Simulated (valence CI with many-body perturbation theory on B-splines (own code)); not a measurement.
E1 transitions of Rn⁷¹⁺

Level of theory: relativistic CI+MBPT: five valence electrons over a frozen Dirac-Fock core [Ne], radial functions for each j: 11 s, 11 p, 10 d, 8 f, 5 g, 2 h, with the one-electron correlation potential Σ1, the two-electron term Σ2, the three-electron term Σ3, Breit, model QED; selected CI, second order for the rest, scaled by the run's own slope (own B-spline code, finite nucleus).

The last digits are not significant, and no measured levels were compared; by estimate large intervals hold to a few tenths of a per cent, small ones and those within an open d or f shell to about a per cent. Among the levels kept, up to 3200 cm⁻¹ of a level comes from second order outside the variational space, and about a tenth of that is noise between levels of different J, which matters for small intervals.

Lines 151 to 200 of 573 in falling wavelength, among levels below 170.97 Ry, chosen from the strongest by gf and those to the six lowest levels. Wavelengths and rates use the calculated energies. Electric multipoles are in the length gauge, E1 and E2 with the static RPA response of the core. Weak lines are less certain than strong ones. Lines between different terms over intervals too small for the method are left out, as are lines whose strength nearly cancels. Where a level lies close to another of its J and parity, the split of strength between their lines is uncertain. The highest levels of a list are the least certain.

Levels are named by their leading jj configuration (3d3/2^4 stands for four electrons in 3d with j = 3/2), which in mixed levels can hold well under half, so a name can repeat and another be missing. Letters in brackets count levels of one name in rising energy.

| λ vac (Å) | Upper | Lower | A (s⁻¹) | S (a.u.) |
| --- | --- | --- | --- | --- |
| 26.62 | (3s 3p1/2 3p3/2^2 3d5/2) J=3/2 [a] | (3s 3p1/2 3p3/2^3) J=3/2 [a] | 4.72e+11 | 1.76e-02 |
| 26.60 | (3s 3p1/2^2 3d5/2^2) J=5/2 | (3s 3p1/2^2 3p3/2 3d5/2) J=3/2 [a] | 1.22e+11 | 6.80e-03 |
| 26.60 | (3s^2 3p1/2 3d3/2 3d5/2) J=3/2 [b] | (3s^2 3p1/2 3p3/2 3d3/2) J=1/2 [b] | 4.46e+11 | 1.66e-02 |
| 26.59 | (3s^2 3p1/2 3p3/2 3d5/2) J=5/2 [b] | (3s^2 3p1/2 3p3/2^2) J=5/2 | 2.42e+11 | 1.35e-02 |
| 26.56 | (3s 3p1/2^2 3d3/2 3d5/2) J=5/2 [a] | (3s 3p1/2^2 3p3/2 3d3/2) J=3/2 [a] | 4.56e+11 | 2.53e-02 |
| 26.55 | (3s 3p1/2^2 3p3/2 3d5/2) J=7/2 [a] | (3s 3p1/2^2 3p3/2^2) J=5/2 | 6.13e+11 | 4.53e-02 |
| 26.54 | (3s^2 3p1/2 3d3/2 3d5/2) J=5/2 [a] | (3s^2 3p1/2 3p3/2 3d3/2) J=5/2 [a] | 2.82e+11 | 1.56e-02 |
| 26.51 | (3s 3p1/2 3p3/2^2 3d5/2) J=3/2 [d] | (3s 3p1/2 3p3/2^3) J=3/2 [b] | 6.98e+11 | 2.57e-02 |
| 26.50 | (3s 3p1/2^2 3p3/2 3d5/2) J=3/2 [b] | (3s 3p1/2^2 3p3/2^2) J=1/2 | 4.65e+11 | 1.71e-02 |
| 26.46 | (3s^2 3p1/2 3d3/2 3d5/2) J=3/2 [a] | (3s^2 3p1/2 3p3/2 3d3/2) J=3/2 [a] | 4.00e+11 | 1.46e-02 |
| 26.41 | (3s 3p1/2 3p3/2^2 3d5/2) J=5/2 [b] | (3s 3p1/2 3p3/2^3) J=3/2 [a] | 4.30e+11 | 2.35e-02 |
| 26.40 | (3s^2 3p1/2 3d3/2 3d5/2) J=3/2 [a] | (3s^2 3p1/2 3p3/2 3d3/2) J=1/2 [a] | 2.55e+11 | 9.28e-03 |
| 26.39 | (3s^2 3p1/2 3p3/2 3d5/2) J=7/2 [b] | (3s^2 3p1/2 3p3/2^2) J=5/2 | 1.02e+12 | 7.42e-02 |
| 26.38 | (3s 3p1/2^2 3d5/2^2) J=1/2 | (3s 3p1/2^2 3p3/2 3d5/2) J=3/2 [b] | 7.31e+11 | 1.33e-02 |
| 26.38 | (3s 3p1/2 3p3/2^2 3d5/2) J=5/2 [d] | (3s 3p1/2 3p3/2^3) J=5/2 | 5.36e+11 | 2.92e-02 |
| 26.38 | (3s 3p1/2^2 3p3/2 3d5/2) J=5/2 [b] | (3s 3p1/2^2 3p3/2^2) J=3/2 | 8.67e+11 | 4.72e-02 |
| 26.33 | (3s 3p1/2^2 3d5/2^2) J=5/2 | (3s 3p1/2^2 3p3/2 3d5/2) J=7/2 [a] | 1.28e+11 | 6.91e-03 |
| 26.32 | (3s^2 3p1/2 3d5/2^2) J=1/2 | (3s^2 3p1/2 3p3/2 3d5/2) J=1/2 | 4.07e+11 | 7.33e-03 |
| 26.30 | (3s^2 3p3/2 3d3/2 3d5/2) J=5/2 [d] | (3s^2 3p3/2^2 3d3/2) J=3/2 [b] | 6.90e+11 | 3.72e-02 |
| 26.28 | (3s^2 3p3/2 3d3/2 3d5/2) J=1/2 [b] | (3s^2 3p3/2^2 3d3/2) J=3/2 [b] | 8.16e+11 | 1.46e-02 |
| 26.25 | (3s 3p1/2^2 3d3/2 3d5/2) J=3/2 [a] | (3s 3p1/2^2 3p3/2 3d3/2) J=1/2 [a] | 4.16e+11 | 1.49e-02 |
| 26.22 | (3s 3p1/2^2 3d3/2 3d5/2) J=9/2 | (3s 3p1/2^2 3p3/2 3d3/2) J=7/2 | 5.91e+11 | 5.26e-02 |
| 26.21 | (3s^2 3p1/2 3d5/2^2) J=9/2 | (3s^2 3p1/2 3p3/2 3d5/2) J=9/2 | 3.14e+11 | 2.79e-02 |
| 26.21 | (3s^2 3p1/2 3d3/2 3d5/2) J=7/2 [b] | (3s^2 3p1/2 3p3/2 3d3/2) J=5/2 [b] | 6.92e+11 | 4.92e-02 |
| 26.20 | (3s^2 3p1/2 3d3/2 3d5/2) J=1/2 | (3s^2 3p1/2 3p3/2 3d3/2) J=1/2 [a] | 6.37e+11 | 1.13e-02 |
| 26.15 | (3s^2 3p3/2^2 3d5/2) J=3/2 | (3s^2 3p3/2^3) J=3/2 | 1.15e+12 | 4.07e-02 |
| 26.10 | (3s^2 3p1/2 3d5/2^2) J=1/2 | (3s^2 3p1/2 3p3/2 3d5/2) J=3/2 [b] | 1.12e+12 | 1.97e-02 |
| 26.09 | (3s^2 3p3/2 3d3/2 3d5/2) J=5/2 [c] | (3s^2 3p3/2^2 3d3/2) J=3/2 [a] | 7.81e+11 | 4.11e-02 |
| 26.09 | (3s 3p1/2 3p3/2^2 3d5/2) J=5/2 [f] | (3s 3p1/2 3p3/2^3) J=3/2 [b] | 1.13e+12 | 5.93e-02 |
| 26.08 | (3s 3p1/2 3p3/2^2 3d5/2) J=3/2 [e] | (3s 3p1/2 3p3/2^3) J=3/2 [b] | 2.38e+11 | 8.35e-03 |
| 26.07 | (3s^2 3p3/2 3d3/2 3d5/2) J=7/2 [c] | (3s^2 3p3/2^2 3d3/2) J=5/2 | 1.12e+12 | 7.87e-02 |
| 26.07 | (3s 3p1/2^2 3d3/2 3d5/2) J=3/2 [a] | (3s 3p1/2^2 3p3/2 3d3/2) J=3/2 [a] | 1.43e+11 | 5.01e-03 |
| 26.03 | (3s 3p1/2^2 3d5/2^2) J=1/2 | (3s 3p1/2^2 3p3/2 3d5/2) J=1/2 | 3.67e+11 | 6.38e-03 |
| 26.00 | (3s 3p1/2 3p3/2^2 3d5/2) J=7/2 [e] | (3s 3p1/2 3p3/2^3) J=5/2 | 1.07e+12 | 7.42e-02 |
| 25.99 | (3s^2 3p1/2 3d5/2^2) J=3/2 | (3s^2 3p1/2 3p3/2 3d5/2) J=5/2 [a] | 2.17e+11 | 7.52e-03 |
| 25.91 | (3s 3p1/2 3p3/2^2 3d5/2) J=3/2 [e] | (3s 3p1/2 3p3/2^3) J=1/2 | 1.10e+12 | 3.78e-02 |
| 25.90 | (3s 3p1/2 3p3/2^2 3d5/2) J=3/2 [b] | (3s 3p1/2 3p3/2^3) J=3/2 [a] | 5.15e+11 | 1.76e-02 |
| 25.89 | (3s^2 3p1/2 3d5/2^2) J=5/2 | (3s^2 3p1/2 3p3/2 3d5/2) J=5/2 [a] | 7.46e+11 | 3.83e-02 |
| 25.88 | (3s 3p1/2^2 3d5/2^2) J=5/2 | (3s 3p1/2^2 3p3/2 3d5/2) J=5/2 [a] | 7.09e+11 | 3.64e-02 |
| 25.83 | (3s^2 3p1/2 3p3/2 3d5/2) J=5/2 [b] | (3s^2 3p1/2 3p3/2^2) J=3/2 | 1.13e+12 | 5.74e-02 |
| 25.82 | (3s^2 3p3/2^2 3d5/2) J=5/2 [b] | (3s^2 3p3/2^3) J=3/2 | 1.60e+12 | 8.14e-02 |
| 25.81 | (3s 3p1/2 3p3/2^2 3d5/2) J=5/2 [e] | (3s 3p1/2 3p3/2^3) J=5/2 | 5.16e+11 | 2.63e-02 |
| 25.80 | (3s^2 3p1/2 3p3/2 3d5/2) J=3/2 [b] | (3s^2 3p1/2 3p3/2^2) J=5/2 | 1.10e+11 | 3.73e-03 |
| 25.79 | (3s 3p1/2^2 3d5/2^2) J=3/2 | (3s 3p1/2^2 3p3/2 3d5/2) J=3/2 [a] | 4.38e+11 | 1.48e-02 |
| 25.78 | (3s^2 3p3/2 3d3/2 3d5/2) J=3/2 [c] | (3s^2 3p3/2^2 3d3/2) J=1/2 | 8.84e+11 | 2.99e-02 |
| 25.77 | (3s^2 3p1/2 3d5/2^2) J=3/2 | (3s^2 3p1/2 3p3/2 3d5/2) J=3/2 [a] | 8.72e+11 | 2.94e-02 |
| 25.68 | (3s^2 3p3/2 3d3/2 3d5/2) J=5/2 [c] | (3s^2 3p3/2^2 3d3/2) J=5/2 | 4.11e+11 | 2.06e-02 |
| 25.67 | (3s 3p1/2^2 3d3/2 3d5/2) J=7/2 [b] | (3s 3p1/2^2 3p3/2 3d3/2) J=7/2 | 8.17e+10 | 5.46e-03 |
| 25.65 | (3s 3p1/2^2 3d5/2^2) J=9/2 | (3s 3p1/2^2 3p3/2 3d5/2) J=9/2 | 3.02e+11 | 2.52e-02 |
| 25.63 | (3s^2 3p3/2 3d3/2 3d5/2) J=3/2 [c] | (3s^2 3p3/2^2 3d3/2) J=3/2 [a] | 4.66e+11 | 1.55e-02 |

Run time: the run behind this needed 2.7 min of wall time on one thread of Arm Neoverse V2. The host was shared with other jobs, which can slow a run.
